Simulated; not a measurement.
Reaction (hydrogenolysis of a B–F bond): `CB(F)[SiH3]` + H₂ → `CB[SiH3]` + H–F

Gas-phase electronic energies from the program, PBE0-D4/def2-TZVP geometries. CCSD(T)/CBS is the MP2 limit (def2-TZVPP, def2-QZVPP) plus CCSD(T) − MP2 in def2-TZVPP, frozen cores. This one scheme is used for every species. DFT in def2-TZVPP.

`CB(F)[SiH3]`:

Cartesian coordinates in Å:
```
C -0.532 0.790 1.286
B -0.275 -0.484 0.429
F -0.659 -1.668 0.904
Si 0.627 -0.497 -1.407
H -1.130 1.510 0.714
H -1.031 0.586 2.236
H 0.416 1.303 1.482
H 1.876 -1.309 -1.360
H 0.982 0.876 -1.859
H -0.274 -1.106 -2.425
```

H₂:

Cartesian coordinates in Å:
```
H -0.209 0.168 0.260
H 0.209 -0.168 -0.260
```

`CB[SiH3]`:

Cartesian coordinates in Å:
```
C 0.456 -0.677 1.352
B 0.689 0.106 0.036
Si -0.757 0.535 -1.306
H 0.296 0.129 2.092
H 1.323 -1.234 1.715
H -0.439 -1.300 1.389
H 1.790 0.527 -0.195
H -0.752 1.979 -1.679
H -2.131 0.178 -0.853
H -0.475 -0.242 -2.550
```

H–F:

Cartesian coordinates in Å:
```
F 0.374 0.100 0.248
H -0.374 -0.100 -0.248
```

Problem. Is it downhill or uphill in electronic energy at CCSD(T)/CBS, and by how much? (An estimate is asked.)

Solution. Computed: Uphill: ΔE = +29.2 kcal/mol.

Problem. What do these levels give: r2SCAN-D4, CAM-B3LYP-D4, BLYP, PBE0, r2SCAN0, HF/def2-SVP? (Estimate.)

Solution. The calculation gave: r2SCAN-D4 32.3, CAM-B3LYP-D4 31.9, BLYP 32.0, PBE0 29.5, r2SCAN0 30.9, HF/def2-SVP 30.5 kcal/mol.

Largest T1 diagnostic among the species: 0.013.

From BLYP to BHLYP (50 % exact exchange), in def2-TZVPP and without D4, ΔE moves by −1.6 kcal/mol. In def2-TZVPP, CCSD(T) changes the Hartree–Fock value by +0.9 kcal/mol (the triples alone add +0.7 kcal/mol) and MP2 changes it by +1.2 kcal/mol. Leaving LDA and LC-ωPBE aside and taking each functional with its dispersion term where it has one, the values, not all of them listed here, spread over 3.1 kcal/mol, from PBE-QIDH to BLYP-D4. LDA lies +1.5 kcal/mol from PBE without D4.

Wall times of runs on species here (2 to 10 atoms): CCSD(T)/def2-QZVPP single point (2 runs), 0.15 to 0.75 s each; BLYP-D4/def2-TZVPP single point (4 runs), 0.1 to 2.8 s each; CAM-B3LYP-D4/def2-TZVPP single point (4 runs), 0.1 to 4 s each; r2SCAN-D4/def2-TZVPP single point (4 runs), 0.2 to 6.5 s each; CCSD(T)/def2-TZVPP single point (4 runs), 0.1 s to 2.4 min each; PBE0-D4/def2-TZVP vibrational analysis (4 runs), 0.15 s to 2.4 min each. They ran on 2 threads (processor not recorded). The program was a development build.
